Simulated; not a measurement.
Values are calculated unless marked as measured or tabulated.
Ionisation ladder of iridium, from Ir to Ir12+. Each ion is in the ground configuration listed by NIST, and IE = E(next ion) - E(this ion). Code: a radial shooting solver on a logarithmic mesh with Libxc functionals. Model: Dirac Kohn-Sham, LDA (Slater exchange, Perdew-Wang correlation), spin-unpolarised, spherical densities, finite nucleus; open shells fill j = l - 1/2 first; Fermi nuclear charge, rms radius 5.4032 fm.

Ir: configuration [Xe] 4f14 5d7 6s2; E (hartree) -17844.5133; IE, Delta-SCF (eV) 10.129; -e(HOMO) (eV) 6.543; HOMO 6s1/2; IE, NIST (eV) 8.967; kind exp.; error (eV) +1.162
Ir+: configuration [Xe] 4f14 5d7 6s1; E (hartree) -17844.1410; IE, Delta-SCF (eV) 17.776; -e(HOMO) (eV) 13.847; HOMO 6s1/2; IE, NIST (eV) 17.0; kind semi-emp.; error (eV) +0.776
Ir2+: configuration [Xe] 4f14 5d7; E (hartree) -17843.4877; IE, Delta-SCF (eV) 30.097; -e(HOMO) (eV) 24.023; HOMO 5d5/2; IE, NIST (eV) 28; kind theory; error (eV) +2.097
Ir3+: configuration [Xe] 4f14 5d6; E (hartree) -17842.3817; IE, Delta-SCF (eV) 43.007; -e(HOMO) (eV) 36.371; HOMO 5d5/2; IE, NIST (eV) 40; kind theory; error (eV) +3.007
Ir4+: configuration [Xe] 4f14 5d5; E (hartree) -17840.8012; IE, Delta-SCF (eV) 56.920; -e(HOMO) (eV) 49.809; HOMO 5d5/2; IE, NIST (eV) 57; kind theory; error (eV) -0.080
Ir5+: configuration [Xe] 4f14 5d4; E (hartree) -17838.7094; IE, Delta-SCF (eV) 73.580; -e(HOMO) (eV) 65.908; HOMO 5d3/2; IE, NIST (eV) 72; kind theory; error (eV) +1.580
Ir6+: configuration [Xe] 4f14 5d3; E (hartree) -17836.0054; IE, Delta-SCF (eV) 89.425; -e(HOMO) (eV) 81.381; HOMO 5d3/2; IE, NIST (eV) 89; kind theory; error (eV) +0.425
Ir7+: configuration [Xe] 4f14 5d2; E (hartree) -17832.7191; IE, Delta-SCF (eV) 105.96; -e(HOMO) (eV) 97.584; HOMO 5d3/2; IE, NIST (eV) 105; kind theory; error (eV) +1.0
Ir8+: configuration [Xe] 4f14 5d1; E (hartree) -17828.8251; IE, Delta-SCF (eV) 123.12; -e(HOMO) (eV) 114.44; HOMO 5d3/2; IE, NIST (eV) 123; kind semi-emp.; error (eV) +0.4
Ir9+: configuration [Xe] 4f14; E (hartree) -17824.3005; IE, Delta-SCF (eV) 193.57; -e(HOMO) (eV) 183.29; HOMO 5p3/2; IE, NIST (eV) 195; kind semi-emp.; error (eV) -1.2
Ir10+: configuration [Kr] 4d10 4f14 5s2 5p5; E (hartree) -17817.1869; IE, Delta-SCF (eV) 214.42; -e(HOMO) (eV) 203.93; HOMO 5p3/2; IE, NIST (eV) 217; kind theory; error (eV) -2.6
Ir11+: configuration [Kr] 4d10 4f14 5s2 5p4; E (hartree) -17809.3071; IE, Delta-SCF (eV) 235.66; -e(HOMO) (eV) 224.98; HOMO 5p3/2; IE, NIST (eV) 240; kind theory; error (eV) -4.3
Ir12+: configuration [Kr] 4d10 4f14 5s2 5p3; E (hartree) -17800.6467; IE, Delta-SCF (eV) 257.26; -e(HOMO) (eV) 246.40; HOMO 5p3/2; IE, NIST (eV) 264; kind theory; error (eV) -6.7

Reference values: NIST Atomic Spectra Database (exp. = measured, semi-emp. = semi-empirical, theory = theoretical value adopted there). Errors are taken from the NIST values before rounding. The ionisation energy per charge of the ion left behind rises most, in proportion, at Ir9+ ([Xe] 4f14), from 13.680 to 19.357 eV. Against the entries that are not theoretical the mean signed error is +4.3 % and the largest +13.0 %. Spin polarisation and multiplet splitting are left out, so open shells lie too high by an amount that depends on their filling.

Beside tabulated values, note that spin-unpolarised runs miss the spin-polarisation part of the exchange energy of open shells.

Time and hardware: 14 timed runs behind this took 0.13 to 2.8 s of wall time each (median 0.14 s), on one thread (processor not recorded).
